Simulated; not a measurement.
A set of 12 reactions (redistribution), with CCSD(T)/CBS values in kJ/mol:

```json
{"reaction": "`[BH2][GeH2][CH2][SiH3]` + `COB(S)Cl` → `[SiH3][CH2][GeH2][SH]` + `BB(Cl)OC`", "ΔE": "23.0"}
{"reaction": "`C[O][In]([CH3])[O]C` + `CO[SiH](S)Cl` → `C[O][In]([CH3])[SH]` + `CO[SiH](Cl)OC`", "ΔE": "-118.5"}
{"reaction": "`[F][Mg][F]` + `C[O][Ge][S]C` → `C[S][Mg][F]` + `C[O][Ge][F]`", "ΔE": "33.3"}
{"reaction": "`[SeH][SiH2][TeH]` + `CO[SiH2]N` → `N[SiH2][TeH]` + `CO[SiH2][SeH]`", "ΔE": "13.8"}
{"reaction": "`CN[SiH](N)N` + `O=[CH][AlH][F]` → `CN[SiH](N)F` + `[NH2][AlH][CH]=O`", "ΔE": "-10.4"}
{"reaction": "`[CH3][Al]([NH2])[OH]` + `[CH3][Cd][SH]` → `[CH3][Al]([CH3])[NH2]` + `[OH][Cd][SH]`", "ΔE": "116.3"}
{"reaction": "`[NH2][GeH2][SiH2]O` + `OCSC[SiH3]` → `O[SiH2]SC[SiH3]` + `[NH2][GeH2][CH2]O`", "ΔE": "-62.2"}
{"reaction": "`BN(C)C=C` + `[CH3][Sb]([CH3])[SiH3]` → `[BH2][Sb]([CH3])[CH3]` + `C=CN(C)[SiH3]`", "ΔE": "135.4"}
{"reaction": "`B[SiH2][SiH](N)F` + `N[SiH](N)F` → `B[SiH2]N` + `N[Si@H](F)[Si@@H](N)F`", "ΔE": "54.0"}
{"reaction": "`C[O][In]([Cl])[Cl]` + `[CH3][SnH2][N]=C=O` → `C[O][In]([CH3])[Cl]` + `O=C=[N][SnH2][Cl]`", "ΔE": "5.7"}
{"reaction": "`F[Si](F)([SeH])[SeH]` + `CC(F)[TeH]` → `CC([SeH])[TeH]` + `F[Si](F)(F)[SeH]`", "ΔE": "-133.7"}
{"reaction": "`C[SiH2]C(F)BF` + `CO[SiH3]` → `C[SiH2]O[SiH3]` + `CC(F)BF`", "ΔE": "-186.1"}
```

Program: an electronic-structure code. Geometries: PBE0-D4/def2-TZVP. ΔE: electronic, gas phase. CCSD(T)/CBS is the MP2 limit (def2-TZVPP, def2-QZVPP) plus CCSD(T) − MP2 in def2-TZVPP, frozen cores. This one scheme is used for every species. DFT in def2-TZVPP. B3LYP here is the variant with VWN-RPA as its local correlation; programs differ in this. Elements past krypton have def2 core potentials. For Cd, Ge, In, Mg, Sb, Se, Sn, Te outer-core shells are correlated without core-valence functions, which leaves a few kJ/mol of doubt a bond. Scalar relativity is left out up to krypton. One conformer a species, not always the lowest.

(1) Give the mean, mean absolute and largest difference (level minus CCSD(T)/CBS, kJ/mol) for: r2SCAN-D4, B3LYP-D4, ωB97X-V, B2PLYP, r2SCAN, PBE0, HF/def2-TZVPP, MP2/def2-TZVPP, SCS-MP2/def2-TZVPP, CCSD/def2-TZVPP, CCSD(T)/def2-TZVPP, HF/def2-QZVPP, HF/CBS(def2), CCSD/CBS(def2). (An estimate is asked.)

The largest T1 diagnostic in the set is 0.015, for `C[O][In]([CH3])[O]C` (customary mark 0.02).

CCSD(T)/CBS is a level of theory with its own doubt, and the functionals carry their triple-zeta basis error, so these figures describe this set and don't rank the functionals.

Answers

(1) The calculation gave: 
```csv
level,mean,mean absolute,largest
r2SCAN-D4,2.0,5.0,19.5
B3LYP-D4,1.5,4.8,18.3
ωB97X-V,0.1,4.9,17.3
B2PLYP,-0.4,3.0,7.8
r2SCAN,1.9,5.1,19.9
PBE0,2.8,5.9,23.9
HF/def2-TZVPP,-7.4,11.1,-25.0
MP2/def2-TZVPP,-0.8,4.3,-14.2
SCS-MP2/def2-TZVPP,-2.1,4.1,-9.6
CCSD/def2-TZVPP,-1.5,3.1,-7.6
CCSD(T)/def2-TZVPP,-0.1,1.9,5.7
HF/def2-QZVPP,-8.2,10.7,-24.7
HF/CBS(def2),-8.3,10.6,-24.7
CCSD/CBS(def2),-1.4,1.6,-3.9
```

Wall-clock times of runs on species here (3 to 15 atoms): PBE0-D4/def2-TZVPP single point (48 runs), 0.65 to 14 s each on 2 to 4 threads, plus one NVIDIA H100 GPU for 5 of the runs; r2SCAN-D4/def2-TZVPP single point (48 runs), 1.1 to 20 s each on 2 to 4 threads, plus one NVIDIA H100 GPU for 5 of the runs; wB97X-V/def2-TZVPP single point (48 runs), 1.5 to 20 s each on 2 to 4 threads, plus one NVIDIA H100 GPU for 5 of the runs; CCSD(T)/def2-QZVPP single point (4 runs), 15 to 24 s each on 2 threads, plus one NVIDIA H100 GPU for 3 of the runs; PBE0-D4/def2-TZVP relaxation (48 runs), 6 s to 2.4 min each on 2 to 4 threads, plus one NVIDIA H100 GPU for 9 of the runs; PBE0-D4/def2-TZVP vibrational analysis (33 runs), 13 s to 6.4 min each on 2 to 4 threads, plus one NVIDIA H100 GPU for 4 of the runs. They ran on various AMD EPYC, Arm Neoverse and Intel Xeon processors (where recorded). Some hosts and some GPUs were shared with other jobs. The program was a development build.
